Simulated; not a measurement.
Br19+, configuration [Ne] 3s2 3p4.

All-electron calculation, Dirac Kohn-Sham, PBE, spin-unpolarised, spherical densities, finite nucleus; open shells are shared between the two j in proportion to 2j + 1; Fermi nuclear charge, rms radius 4.1629 fm. Program: a radial shooting solver on a logarithmic mesh with Libxc functionals.

Energy parts (hartree):
| part | energy |
|---|---|
| total | -2400.72791 |
| kinetic | 2467.88123 |
| electron-nucleus | -5322.52388 |
| Hartree | 521.92229 |
| exchange-correlation | -68.00756 |

Orbitals (lengths in bohr, moments of r in powers of bohr; <r^-3> diverges for s and p1/2; r(90%) holds 90 % of the orbital's charge):
orbital     occ.  eigenvalue (hartree)     <r^2>  r(90%)  <1/r>  <r^-3>
1s1/2          2             -517.2170  0.002461  0.0765  35.66       -
2s1/2          2             -91.14081   0.04142   0.290  8.027       -
2p1/2          2             -84.99124   0.03176   0.263  7.978       -
2p3/2          4             -83.21933   0.03313   0.268  7.719    1318
3s1/2          2             -31.45403    0.2626   0.699  3.050       -
3p1/2    1.33333             -29.35414    0.2518   0.694  2.983       -
3p3/2    2.66667             -28.97909    0.2583   0.702  2.922   281.7

The highest occupied level is 3p3/2 at -788.56 eV. The electron density at the nucleus is 4.462e+04 e/bohr^3. For comparison, the ionisation energy in NIST's Atomic Spectra Database is 810 eV (semi-empirical). In exact Kohn-Sham theory the highest level is minus the ionisation energy, but local and semilocal functionals leave it too shallow, through self-interaction and a potential that decays too fast; potentials with the right tail come closer. Summed over all electrons, <r^2> = 1.834 bohr^2, which gives a Langevin (diamagnetic) susceptibility term of -1.45 x 10^-6 cm^3/mol. The density falls to 0.001 e/bohr^3 at r = 1.27 bohr.

Beside tabulated values, note that spin-unpolarised runs miss the spin-polarisation part of the exchange energy of open shells.

Timing: the calculation behind this took 0.06 s on one thread (processor not recorded).
